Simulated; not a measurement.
All-electron atom: Pu4+ in [Rn] 5f4 (the NIST ground configuration). Calculated with a radial shooting solver on a logarithmic mesh with Libxc functionals: Dirac Kohn-Sham, PBE, spin-unpolarised, spherical densities, finite nucleus; open shells are shared between the two j in proportion to 2j + 1; Fermi nuclear charge, rms radius 5.8948 fm.

Unscreened Slater integrals over Kohn-Sham orbitals (eV). Large and small components are both included.

| integral | value |
|---|---|
| F0(5f7/2,5f7/2) | 19.877 |
| F2(5f7/2,5f7/2) | 9.9495 |
| F4(5f7/2,5f7/2) | 6.5010 |
| F6(5f7/2,5f7/2) | 4.7717 |
| F0(5f7/2,5f5/2) | 20.083 |
| F2(5f7/2,5f5/2) | 10.052 |
| F4(5f7/2,5f5/2) | 6.5697 |
| G2(5f7/2,5f5/2) | 10.040 |
| G4(5f7/2,5f5/2) | 6.5633 |
| G6(5f7/2,5f5/2) | 4.8185 |
| F0(5f7/2,6p3/2) | 15.996 |
| F2(5f7/2,6p3/2) | 7.1928 |
| G2(5f7/2,6p3/2) | 4.6866 |
| G4(5f7/2,6p3/2) | 3.4995 |
| F0(5f7/2,6p1/2) | 17.430 |
| G4(5f7/2,6p1/2) | 4.5316 |
| F0(5f5/2,5f5/2) | 20.295 |
| F2(5f5/2,5f5/2) | 10.164 |
| F4(5f5/2,5f5/2) | 6.6460 |
| F0(5f5/2,6p3/2) | 16.088 |
| F2(5f5/2,6p3/2) | 7.1401 |
| G2(5f5/2,6p3/2) | 4.5297 |
| G4(5f5/2,6p3/2) | 3.4010 |
| F0(5f5/2,6p1/2) | 17.552 |
| G2(5f5/2,6p1/2) | 6.0938 |
| F0(6p3/2,6p3/2) | 14.233 |
| F2(6p3/2,6p3/2) | 7.8445 |
| F0(6p3/2,6p1/2) | 15.044 |
| G2(6p3/2,6p1/2) | 7.7902 |
| F0(6p1/2,6p1/2) | 16.096 |

Cost: the calculation behind this took 0.18 s of wall time on one thread (processor not recorded).
